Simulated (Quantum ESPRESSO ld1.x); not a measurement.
Md XVIII, configuration [Hg] 5f4.

All-electron calculation, Dirac Kohn-Sham, PBEsol, spin-unpolarised, spherical densities, point nucleus; open shells fill j = l - 1/2 first. Program: ld1.x of Quantum ESPRESSO 7.5.

Energy parts (eV):
| part | energy |
|---|---|
| total | -973084 |
| kinetic | 1272979 |
| electron-nucleus | -2558148 |
| Hartree | 327045 |
| exchange-correlation | -14961 |

Orbitals (lengths in bohr, moments of r in powers of bohr; r(max) is where P^2 peaks):
[
 {"orbital": "1s1/2", "occ.": "2", "eigenvalue (eV)": "-146556", "r(max)": "0.006742", "<r^4>": "1.162e-07"},
 {"orbital": "2s1/2", "occ.": "2", "eigenvalue (eV)": "-28680.8", "r(max)": "0.04173", "<r^4>": "0.00001498"},
 {"orbital": "2p1/2", "occ.": "2", "eigenvalue (eV)": "-27729.7", "r(max)": "0.02890", "<r^4>": "8.319e-06"},
 {"orbital": "2p3/2", "occ.": "4", "eigenvalue (eV)": "-21562.9", "r(max)": "0.03910", "<r^4>": "0.00001882"},
 {"orbital": "3s1/2", "occ.": "2", "eigenvalue (eV)": "-7711.63", "r(max)": "0.1186", "<r^4>": "0.0005329"},
 {"orbital": "3p1/2", "occ.": "2", "eigenvalue (eV)": "-7283.12", "r(max)": "0.1092", "<r^4>": "0.0004447"},
 {"orbital": "3p3/2", "occ.": "4", "eigenvalue (eV)": "-5827.18", "r(max)": "0.1292", "<r^4>": "0.0008030"},
 {"orbital": "3d3/2", "occ.": "4", "eigenvalue (eV)": "-5181.97", "r(max)": "0.09856", "<r^4>": "0.0004955"},
 {"orbital": "3d5/2", "occ.": "6", "eigenvalue (eV)": "-4905.08", "r(max)": "0.1037", "<r^4>": "0.0005821"},
 {"orbital": "4s1/2", "occ.": "2", "eigenvalue (eV)": "-2324.09", "r(max)": "0.2628", "<r^4>": "0.01031"},
 {"orbital": "4p1/2", "occ.": "2", "eigenvalue (eV)": "-2126.74", "r(max)": "0.2581", "<r^4>": "0.01026"},
 {"orbital": "4p3/2", "occ.": "4", "eigenvalue (eV)": "-1728.43", "r(max)": "0.2957", "<r^4>": "0.01726"},
 {"orbital": "4d3/2", "occ.": "4", "eigenvalue (eV)": "-1425.34", "r(max)": "0.2821", "<r^4>": "0.01710"},
 {"orbital": "4d5/2", "occ.": "6", "eigenvalue (eV)": "-1355.09", "r(max)": "0.2924", "<r^4>": "0.01957"},
 {"orbital": "4f5/2", "occ.": "6", "eigenvalue (eV)": "-956.170", "r(max)": "0.2431", "<r^4>": "0.01774"},
 {"orbital": "4f7/2", "occ.": "8", "eigenvalue (eV)": "-936.458", "r(max)": "0.2475", "<r^4>": "0.01890"},
 {"orbital": "5s1/2", "occ.": "2", "eigenvalue (eV)": "-799.374", "r(max)": "0.5312", "<r^4>": "0.1580"},
 {"orbital": "5p1/2", "occ.": "2", "eigenvalue (eV)": "-716.867", "r(max)": "0.5412", "<r^4>": "0.1790"},
 {"orbital": "5p3/2", "occ.": "4", "eigenvalue (eV)": "-608.430", "r(max)": "0.6130", "<r^4>": "0.2906"},
 {"orbital": "5d3/2", "occ.": "4", "eigenvalue (eV)": "-487.410", "r(max)": "0.6419", "<r^4>": "0.3922"},
 {"orbital": "5d5/2", "occ.": "6", "eigenvalue (eV)": "-470.337", "r(max)": "0.6628", "<r^4>": "0.4427"},
 {"orbital": "6s1/2", "occ.": "2", "eigenvalue (eV)": "-359.529", "r(max)": "1.023", "<r^4>": "1.927"},
 {"orbital": "5f5/2", "occ.": "4", "eigenvalue (eV)": "-327.800", "r(max)": "0.7290", "<r^4>": "0.8141"},
 {"orbital": "5f7/2", "occ.": "0", "eigenvalue (eV)": "-324.139", "r(max)": "0.7394", "<r^4>": "0.8548"}
]

The highest occupied level is 5f5/2 at -327.80 eV. Summed over all electrons, <r^2> = 17.67 bohr^2, which gives a Langevin (diamagnetic) susceptibility term of -14 x 10^-6 cm^3/mol. The density falls to 0.001 e/bohr^3 at r = 2.04 bohr.

Cost: the run behind this took 2 s on one thread (processor not recorded).
